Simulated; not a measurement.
`FC(F)(F)c1sc(-c2sc(-c3sc(-c4sc(-c5sc(-c6sc(C(F)(F)F)c7c6OCCO7)c6c5OCCO6)c5c4OCCO5)c4c3OCCO4)c3c2OCCO3)c2c1OCCO2` with charge +1. The state is a doublet with charge 1. Geometry PBE-D4/def2-SVP, that of the neutral singlet; atoms count from 1.

```xyz
86

F     0.873    0.389   11.839
C    -0.054    1.372   11.974
F    -1.133    0.823   12.592
F     0.447    2.297   12.831
C    -0.393    1.963   10.649
S     0.212    1.277    9.168
C    -0.665    2.436    8.185
C    -0.589    2.383    6.750
S    -0.455    0.837    5.920
C    -0.360    1.599    4.336
C    -0.227    0.848    3.127
S    -0.114    1.612    1.542
C     0.025    0.059    0.717
C     0.134   -0.047   -0.705
S     0.176   -1.600   -1.539
C     0.275   -0.835   -3.124
C     0.367   -1.585   -4.338
S     0.573   -0.821   -5.910
C     0.599   -2.366   -6.753
C     0.710   -2.409   -8.186
S    -0.005   -1.146   -9.172
C     0.572   -1.869  -10.648
C     0.315   -1.240  -11.974
F    -0.358   -2.068  -12.813
F     1.462   -0.897  -12.616
F    -0.424   -0.109  -11.834
C     1.258   -3.048  -10.393
C     1.350   -3.350   -8.996
O     2.045   -4.424   -8.524
C     2.923   -4.973   -9.509
C     2.220   -5.109  -10.852
O     1.823   -3.827  -11.353
C     0.468   -3.416   -5.843
C     0.349   -2.974   -4.493
O     0.204   -3.834   -3.441
C     0.524   -5.180   -3.798
C    -0.111   -5.547   -5.133
O     0.403   -4.733   -6.189
C     0.273    0.555   -2.982
C     0.197    0.995   -1.636
O     0.182    2.316   -1.289
C    -0.111    3.161   -2.405
C     0.691    2.743   -3.632
O     0.345    1.416   -4.040
C    -0.014   -0.981    1.651
C    -0.154   -0.541    2.992
O    -0.211   -1.401    4.052
C     0.247   -2.711    3.705
C    -0.348   -3.160    2.375
O     0.073   -2.302    1.311
C    -0.457    2.986    4.479
C    -0.575    3.431    5.828
O    -0.619    4.751    6.162
C    -0.226    5.600    5.083
C    -0.863    5.156    3.772
O    -0.420    3.845    3.417
C    -1.376    3.319    9.000
C    -1.212    3.055   10.398
O    -1.832    3.785   11.363
C    -2.381    5.007   10.855
C    -3.101    4.771    9.534
O    -2.194    4.305    8.533
H     3.824   -4.325   -9.619
H     3.243   -5.964   -9.131
H     1.326   -5.765  -10.748
H     2.897   -5.547  -11.612
H     0.136   -5.825   -2.985
H     1.630   -5.304   -3.858
H    -1.218   -5.429   -5.067
H     0.118   -6.596   -5.403
H    -1.201    3.119   -2.635
H     0.149    4.194   -2.099
H     1.781    2.796   -3.406
H     0.473    3.407   -4.491
H    -0.069   -3.385    4.525
H     1.359   -2.718    3.643
H    -0.004   -4.180    2.115
H    -1.461   -3.162    2.441
H     0.884    5.595    4.979
H    -0.551    6.625    5.351
H    -1.973    5.168    3.868
H    -0.569    5.827    2.942
H    -1.567    5.755   10.715
H    -3.081    5.381   11.627
H    -3.538    5.715    9.152
H    -3.922    4.031    9.680
```

Single mean-field runs in def2-SVP are fitted with def2-universal-jkfit.

**Question.** Estimate the Mulliken populations of the heavy atoms from the PBE0/def2-SVP orbitals of the program.

**Answer.** 
```json
{"atom": "F1", "charge (e)": "-0.19", "spin (α − β)": "0.00"}
{"atom": "C2", "charge (e)": "0.68", "spin (α − β)": "0.00"}
{"atom": "F3", "charge (e)": "-0.18", "spin (α − β)": "0.00"}
{"atom": "F4", "charge (e)": "-0.18", "spin (α − β)": "0.00"}
{"atom": "C5", "charge (e)": "-0.36", "spin (α − β)": "0.07"}
{"atom": "S6", "charge (e)": "0.21", "spin (α − β)": "0.00"}
{"atom": "C7", "charge (e)": "-0.20", "spin (α − β)": "-0.04"}
{"atom": "C8", "charge (e)": "-0.17", "spin (α − β)": "0.16"}
{"atom": "S9", "charge (e)": "0.22", "spin (α − β)": "-0.02"}
{"atom": "C10", "charge (e)": "-0.14", "spin (α − β)": "-0.01"}
{"atom": "C11", "charge (e)": "-0.11", "spin (α − β)": "0.15"}
{"atom": "S12", "charge (e)": "0.24", "spin (α − β)": "-0.03"}
{"atom": "C13", "charge (e)": "-0.13", "spin (α − β)": "0.08"}
{"atom": "C14", "charge (e)": "-0.13", "spin (α − β)": "0.08"}
{"atom": "S15", "charge (e)": "0.24", "spin (α − β)": "-0.03"}
{"atom": "C16", "charge (e)": "-0.11", "spin (α − β)": "0.15"}
{"atom": "C17", "charge (e)": "-0.14", "spin (α − β)": "-0.01"}
{"atom": "S18", "charge (e)": "0.22", "spin (α − β)": "-0.02"}
{"atom": "C19", "charge (e)": "-0.16", "spin (α − β)": "0.16"}
{"atom": "C20", "charge (e)": "-0.20", "spin (α − β)": "-0.04"}
{"atom": "S21", "charge (e)": "0.21", "spin (α − β)": "0.00"}
{"atom": "C22", "charge (e)": "-0.36", "spin (α − β)": "0.07"}
{"atom": "C23", "charge (e)": "0.69", "spin (α − β)": "0.00"}
{"atom": "F24", "charge (e)": "-0.18", "spin (α − β)": "0.00"}
{"atom": "F25", "charge (e)": "-0.18", "spin (α − β)": "0.00"}
{"atom": "F26", "charge (e)": "-0.19", "spin (α − β)": "0.00"}
{"atom": "C27", "charge (e)": "0.19", "spin (α − β)": "-0.03"}
{"atom": "C28", "charge (e)": "0.24", "spin (α − β)": "0.06"}
{"atom": "O29", "charge (e)": "-0.33", "spin (α − β)": "0.01"}
{"atom": "C30", "charge (e)": "0.11", "spin (α − β)": "0.00"}
{"atom": "C31", "charge (e)": "0.12", "spin (α − β)": "0.00"}
{"atom": "O32", "charge (e)": "-0.33", "spin (α − β)": "0.00"}
{"atom": "C33", "charge (e)": "0.24", "spin (α − β)": "-0.05"}
{"atom": "C34", "charge (e)": "0.14", "spin (α − β)": "0.08"}
{"atom": "O35", "charge (e)": "-0.35", "spin (α − β)": "0.02"}
{"atom": "C36", "charge (e)": "0.12", "spin (α − β)": "0.00"}
{"atom": "C37", "charge (e)": "0.12", "spin (α − β)": "0.00"}
{"atom": "O38", "charge (e)": "-0.33", "spin (α − β)": "0.00"}
{"atom": "C39", "charge (e)": "0.17", "spin (α − β)": "-0.02"}
{"atom": "C40", "charge (e)": "0.17", "spin (α − β)": "0.04"}
{"atom": "O41", "charge (e)": "-0.35", "spin (α − β)": "0.01"}
{"atom": "C42", "charge (e)": "0.12", "spin (α − β)": "0.00"}
{"atom": "C43", "charge (e)": "0.12", "spin (α − β)": "0.00"}
{"atom": "O44", "charge (e)": "-0.35", "spin (α − β)": "0.01"}
{"atom": "C45", "charge (e)": "0.17", "spin (α − β)": "0.04"}
{"atom": "C46", "charge (e)": "0.16", "spin (α − β)": "-0.02"}
{"atom": "O47", "charge (e)": "-0.35", "spin (α − β)": "0.01"}
{"atom": "C48", "charge (e)": "0.12", "spin (α − β)": "0.00"}
{"atom": "C49", "charge (e)": "0.12", "spin (α − β)": "0.00"}
{"atom": "O50", "charge (e)": "-0.35", "spin (α − β)": "0.01"}
{"atom": "C51", "charge (e)": "0.14", "spin (α − β)": "0.08"}
{"atom": "C52", "charge (e)": "0.24", "spin (α − β)": "-0.05"}
{"atom": "O53", "charge (e)": "-0.33", "spin (α − β)": "0.00"}
{"atom": "C54", "charge (e)": "0.12", "spin (α − β)": "0.00"}
{"atom": "C55", "charge (e)": "0.12", "spin (α − β)": "0.00"}
{"atom": "O56", "charge (e)": "-0.35", "spin (α − β)": "0.02"}
{"atom": "C57", "charge (e)": "0.24", "spin (α − β)": "0.05"}
{"atom": "C58", "charge (e)": "0.19", "spin (α − β)": "-0.03"}
{"atom": "O59", "charge (e)": "-0.33", "spin (α − β)": "0.00"}
{"atom": "C60", "charge (e)": "0.12", "spin (α − β)": "0.00"}
{"atom": "C61", "charge (e)": "0.11", "spin (α − β)": "0.00"}
{"atom": "O62", "charge (e)": "-0.33", "spin (α − β)": "0.01"}
```
Mulliken values depend strongly on the basis.

**Question.** Where does the spin sit?

**Answer.** Summed by element: F 0.01, C 0.98, S -0.10, O 0.09, H 0.02, of 1 unpaired in all. Largest on single atoms: C19 0.16, C8 0.16, C11 0.15.

**Question.** And the Mayer bond orders between heavy atoms (over 0.3, the first 40 of 73)?

**Answer.** F1–C2 1.10 (1.36 Å); C2–F3 1.14 (1.36 Å); C2–F4 1.14 (1.36 Å); C2–C5 0.94 (1.49 Å); C5–S6 1.11 (1.74 Å); C5–C58 1.53 (1.39 Å); S6–C7 1.12 (1.75 Å); C7–C8 1.13 (1.44 Å); C7–C57 1.46 (1.40 Å); C8–S9 1.11 (1.76 Å); C8–C52 1.44 (1.40 Å); S9–C10 1.08 (1.76 Å); C10–C11 1.32 (1.43 Å); C10–C51 1.37 (1.40 Å); C11–S12 1.09 (1.76 Å); C11–C46 1.35 (1.40 Å); S12–C13 1.07 (1.76 Å); C13–C14 1.35 (1.43 Å); C13–C45 1.34 (1.40 Å); C14–S15 1.07 (1.76 Å); C14–C40 1.34 (1.40 Å); S15–C16 1.08 (1.76 Å); C16–C17 1.32 (1.43 Å); C16–C39 1.35 (1.40 Å); C17–S18 1.08 (1.76 Å); C17–C34 1.38 (1.40 Å); S18–C19 1.11 (1.76 Å); C19–C20 1.14 (1.44 Å); C19–C33 1.44 (1.40 Å); C20–S21 1.12 (1.76 Å); C20–C28 1.46 (1.40 Å); S21–C22 1.11 (1.74 Å); C22–C23 0.94 (1.49 Å); C22–C27 1.53 (1.39 Å); C23–F24 1.14 (1.36 Å); C23–F25 1.14 (1.36 Å); C23–F26 1.10 (1.36 Å); C27–C28 1.19 (1.43 Å); C27–O32 1.16 (1.36 Å); C28–O29 1.15 (1.36 Å).
